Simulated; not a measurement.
The numbers below are computed, except where a source is named.
All-electron atom: Ds in [Rn] 5f14 6d9 7s1 (a chosen configuration; the ground configuration is not known).

Code: a radial shooting solver on a logarithmic mesh with Libxc functionals. Model: Dirac Kohn-Sham, PBEsol, spin-unpolarised, spherical densities, finite nucleus; open shells fill j = l - 1/2 first; Fermi nuclear charge, rms radius 6.05 fm (estimated from 0.836 A^(1/3) + 0.57 fm).

Energy parts (eV):
| part | energy |
|---|---|
| total | -1225920.61 |
| kinetic | 1714348.58 |
| electron-nucleus | -3362674.23 |
| Hartree | 440564.08 |
| exchange-correlation | -18159.04 |

Orbitals (lengths in bohr, moments of r in powers of bohr; <r^-3> diverges for s and p1/2):
| orbital | occ. | eigenvalue (eV) | <r^-3> | <r^2> | <r^4> | <1/r> |
|---|---|---|---|---|---|---|
| 1s1/2 | 2 | -182135.6 | - | 0.0001504 | 7.027e-08 | 177.5 |
| 2s1/2 | 2 | -36668.08 | - | 0.002142 | 8.534e-06 | 47.24 |
| 2p1/2 | 2 | -35713.71 | - | 0.001389 | 4.484e-06 | 47.79 |
| 2p3/2 | 4 | -25934.49 | 69060 | 0.002537 | 0.00001274 | 28.13 |
| 3s1/2 | 2 | -9764.800 | - | 0.01412 | 0.0003067 | 16.63 |
| 3p1/2 | 2 | -9295.699 | - | 0.01234 | 0.0002479 | 16.67 |
| 3p3/2 | 4 | -6942.024 | 18600 | 0.01831 | 0.0005261 | 11.43 |
| 3d3/2 | 4 | -6200.598 | 3367 | 0.01343 | 0.0003177 | 11.34 |
| 3d5/2 | 6 | -5788.825 | 2277 | 0.01495 | 0.0003853 | 10.53 |
| 4s1/2 | 2 | -2751.530 | - | 0.06360 | 0.005788 | 7.086 |
| 4p1/2 | 2 | -2522.679 | - | 0.06177 | 0.005589 | 7.011 |
| 4p3/2 | 4 | -1857.308 | 5402 | 0.08604 | 0.01070 | 5.228 |
| 4d3/2 | 4 | -1499.019 | 953.5 | 0.08194 | 0.01021 | 5.061 |
| 4d5/2 | 6 | -1389.403 | 621.7 | 0.08892 | 0.01196 | 4.772 |
| 4f5/2 | 6 | -918.4587 | 168.1 | 0.07672 | 0.009960 | 4.556 |
| 4f7/2 | 8 | -886.4633 | 152.8 | 0.07979 | 0.01072 | 4.449 |
| 5s1/2 | 2 | -693.9283 | - | 0.2480 | 0.08545 | 3.267 |
| 5p1/2 | 2 | -592.6565 | - | 0.2580 | 0.09391 | 3.165 |
| 5p3/2 | 4 | -404.9927 | 1515 | 0.3572 | 0.1800 | 2.472 |
| 5d3/2 | 4 | -257.0229 | 239.4 | 0.4077 | 0.2444 | 2.266 |
| 5d5/2 | 6 | -230.1740 | 152.6 | 0.4439 | 0.2900 | 2.146 |
| 5f5/2 | 6 | -57.6964 | 29.24 | 0.6491 | 0.7252 | 1.751 |
| 5f7/2 | 8 | -52.3369 | 26.01 | 0.6828 | 0.8086 | 1.704 |
| 6s1/2 | 2 | -116.9598 | - | 1.067 | 1.608 | 1.428 |
| 6p1/2 | 2 | -81.7575 | - | 1.240 | 2.226 | 1.312 |
| 6p3/2 | 4 | -45.2207 | 271.7 | 1.897 | 5.346 | 1.009 |
| 6d3/2 | 4 | -7.2467 | 23.00 | 3.997 | 30.26 | 0.7111 |
| 6d5/2 | 5 | -4.8415 | 12.88 | 4.946 | 49.36 | 0.6447 |
| 7s1/2 | 1 | -8.0247 | - | 8.000 | 102.8 | 0.4824 |
| 7p1/2 | 0 | -2.2833 | - | 15.55 | 455.6 | 0.3534 |

The highest occupied level is 6d5/2 at -4.842 eV. The electron density at the nucleus is 2.913e+07 e/bohr^3. Summed over all electrons, <r^2> = 79.86 bohr^2, which gives a Langevin (diamagnetic) susceptibility term of -63.2 x 10^-6 cm^3/mol.

Cost: the run behind this took 0.31 s of wall time on one thread (processor not recorded).
